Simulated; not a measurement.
Computed with an electronic-structure code on PBE0-D4/def2-TZVP structures; ΔE is electronic, products minus reactants. CCSD(T)/CBS adds triple-zeta CCSD(T) − MP2 to the extrapolated MP2 energy (def2 sets, frozen cores). DFT in def2-TZVPP. B3LYP here is the variant with VWN-RPA as its local correlation; programs differ in this. For Ge outer-core shells are correlated without core-valence functions, which leaves a few kJ/mol of doubt a bond. Scalar relativity is left out up to krypton. Each species was taken in one conformer, which may not be the lowest.

Consider the redistribution: `OCB[SiH3]` + `CC[BH][GeH3]` → `CCBB[SiH3]` + `O[CH2][GeH3]`.

```csv
level,ΔE (eV)
B3LYP,0.13
CCSD(T)/def2-TZVPP,0.18
```

Task: What does CCSD(T)/CBS give? (Best estimate.)

Result: The calculation gave: +0.19 eV. The listed levels differ from it by -0.06, -0.01 eV.

Largest T1 diagnostic among the species: 0.013.

CCSD(T)/CBS has its own doubt, a few kJ/mol and more with outer-core shells, so smaller differences from it don't rank the levels.

Wall times of runs on species here (9 to 15 atoms): PBE0-D4/def2-TZVPP single point (4 runs), 1.2 to 3.9 s each; CCSD(T)/def2-TZVPP single point (4 runs), 31 s to 12 min each. They ran on 2 to 4 threads of various AMD EPYC and Arm Neoverse processors. The hosts were shared, and the program was a development build.
